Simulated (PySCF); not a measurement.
**Electric field gradients and quadrupole coupling constants**

Nitrobenzene, C₆H₅NO₂.
Numbering: `[O:1]=[N+:2]([O-:3])[c:4]1[cH:5][cH:6][cH:7][cH:8][cH:9]1` (hydrogens: H10 on C5; H11 on C6; H12 on C7; H13 on C8; H14 on C9)

Cartesian coordinates in Å at the PBE0-D3(BJ)/def2-SVP level; atoms count from 1:
```
atom  x, y, z in Å
O1     2.8370   -1.0217   -0.5961
N2     2.3104    0.0108   -0.2463
O3     2.8921    1.0471   -0.0166
C4     0.8478    0.0048   -0.0888
C5     0.2116    1.1670    0.3351
C6    -1.1726    1.1507    0.4793
C7    -1.8928   -0.0115    0.1993
C8    -1.2331   -1.1657   -0.2255
C9     0.1507   -1.1648   -0.3727
H10    0.8092    2.0546    0.5430
H11   -1.6929    2.0513    0.8124
H12   -2.9793   -0.0177    0.3125
H13   -1.7998   -2.0731   -0.4442
H14    0.7033   -2.0450   -0.7011
```

Field gradients from the PBE0/pcSseg-1 density (PySCF, non-relativistic), principal values in atomic units, ordered |Vxx| ≤ |Vyy| ≤ |Vzz|:

| atom | Vxx | Vyy | Vzz |
| --- | --- | --- | --- |
| O1 | 0.5110 | 1.8141 | -2.3251 |
| N2 | 0.0388 | 0.2095 | -0.2484 |
| O3 | 0.5134 | 1.8124 | -2.3258 |

Question: Find the asymmetry η = (Vxx − Vyy)/Vzz and the couplings χ = eQV/h (234.96 MHz × Q in barn × V in au), with Q(17O) = −0.0256 b, Q(14N) = 0.02044 b.

Answer: 
```json
{"atom": "O1", "environment": "nitro oxygen", "nucleus": "17O", "η": "0.56", "χzz (MHz)": "13.99", "χxx (MHz)": "-3.07", "χyy (MHz)": "-10.91"}
{"atom": "N2", "environment": "nitro nitrogen", "nucleus": "14N", "η": "0.69", "χzz (MHz)": "-1.193", "χxx (MHz)": "0.186", "χyy (MHz)": "1.006"}
{"atom": "O3", "environment": "nitro oxygen", "nucleus": "17O", "η": "0.56", "χzz (MHz)": "13.99", "χxx (MHz)": "-3.09", "χyy (MHz)": "-10.90"}
```

The tensor is traceless: Vxx + Vyy + Vzz = 0.

Question: What is Vzz at O3 in SI units (1 au = 9.71736 × 10²¹ V/m²)?

Answer: -2.3258 au = -22.601 × 10²¹ V/m².

Question: And the gradient at the other heavy atoms, for which no coupling is worked out here?

Answer: 
```
atom                       environment  Vzz (au)     η
  C4  aromatic carbon bearing nitrogen    -0.325  0.49
  C5                aromatic CH carbon     0.358  0.19
  C6                aromatic CH carbon     0.318  0.09
  C7                aromatic CH carbon     0.364  0.11
  C8                aromatic CH carbon     0.319  0.09
  C9                aromatic CH carbon     0.359  0.19
```

Question: What couplings would deuterons (Q(2H) = 0.00286 b) have in place of the hydrogens, at this geometry?

Answer: 
```
atom  bonded to  bond length (Å)  Vzz (au)     η  χzz (kHz)
 H10         C5            1.090    0.3011  0.04        202
 H11         C6            1.092    0.3026  0.07        203
 H12         C7            1.092    0.3017  0.06        203
 H13         C8            1.092    0.3026  0.07        203
 H14         C9            1.090    0.3010  0.04        202
```

Isolated species at its PBE0-D3(BJ)/def2-SVP geometry, gas phase. With so small a basis the couplings can be 20 % off.

Cost: the PBE0/pcSseg-1 NMR shielding run behind this (14 atoms in its input) took 21 s of wall time on one thread of Arm Neoverse V1, with a peak memory of 1.2 GiB. The host was shared, so the time is rough.
